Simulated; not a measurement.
TiO(hfac)2 (C₁₀H₂F₁₂O₅Ti). Total charge 0; singlet. Geometry r2SCAN-D4/def2-SVP.

```tsv
atom	x (Å)	y (Å)	z (Å)
Ti1	0.147	-0.540	-0.638
O2	0.422	-1.554	-1.836
O3	-0.576	1.130	-1.507
C4	-0.015	2.186	-1.919
C5	-0.959	3.147	-2.652
F6	-1.919	3.554	-1.817
F7	-1.529	2.526	-3.685
F8	-0.313	4.227	-3.110
C9	1.330	2.530	-1.733
C10	2.154	1.685	-0.979
C11	3.600	2.096	-0.672
F12	4.441	1.160	-1.111
F13	3.757	2.225	0.649
F14	3.920	3.259	-1.251
O15	1.817	0.577	-0.473
H16	1.716	3.469	-2.125
O17	0.684	-1.531	1.034
C18	0.032	-2.249	1.844
C19	0.899	-2.926	2.914
F20	1.495	-1.993	3.661
F21	1.839	-3.671	2.333
F22	0.173	-3.711	3.719
C23	-1.357	-2.432	1.848
C24	-2.141	-1.731	0.925
C25	-3.671	-1.834	0.982
F26	-4.142	-2.261	-0.190
F27	-4.191	-0.629	1.237
F28	-4.078	-2.679	1.936
O29	-1.713	-0.962	0.018
H30	-1.824	-3.070	2.595
```

The 6-31G sets use Cartesian d functions. B3LYP takes the VWN-RPA correlation. Single mean-field runs in def2-TZVP are fitted with def2-universal-jkfit.

Question: Estimate the orbital energies around the gap (eV) with HF/6-31G, PBE-D4/def2-TZVP, B3LYP-D4/6-31G, B3LYP-D4/def2-TZVP, r2SCAN0-D4/def2-TZVP.

Answer: 
```csv
orbital,HF/6-31G,PBE-D4/def2-TZVP,B3LYP-D4/6-31G,B3LYP-D4/def2-TZVP,r2SCAN0-D4/def2-TZVP
HOMO−5,-14.23,-8.40,-9.84,-9.72,-10.21
HOMO−4,-14.22,-8.27,-9.78,-9.64,-10.15
HOMO−3,-13.92,-8.00,-9.50,-9.48,-9.99
HOMO−2,-13.58,-7.62,-9.11,-9.06,-9.56
HOMO−1,-11.74,-7.49,-8.56,-8.50,-8.91
HOMO,-11.45,-7.26,-8.29,-8.25,-8.66
LUMO,-0.60,-4.35,-3.91,-3.82,-3.61
LUMO+1,-0.38,-4.20,-3.74,-3.64,-3.43
LUMO+2,1.96,-3.61,-2.99,-2.82,-2.43
LUMO+3,2.08,-1.85,-1.33,-1.15,-0.77
LUMO+4,2.91,-1.72,-1.15,-1.00,-0.61
LUMO+5,3.04,-1.55,-0.99,-0.91,-0.51
```

Cost: 5 timed runs behind this (inputs of 30 atoms) took 3.6 to 11 s of wall time each (median 8 s), on one NVIDIA H100 GPU, with 2 threads of AMD EPYC 7R13. For example: B3LYP-D4/6-31G single point, 5.5 s; PBE-D4/def2-TZVP single point, 8 s; B3LYP-D4/def2-TZVP single point, 11 s; r2SCAN0-D4/def2-TZVP single point, 11 s. This isn't a like-for-like benchmark. The hosts and some GPUs were shared, so the times are rough. The program was a development build.
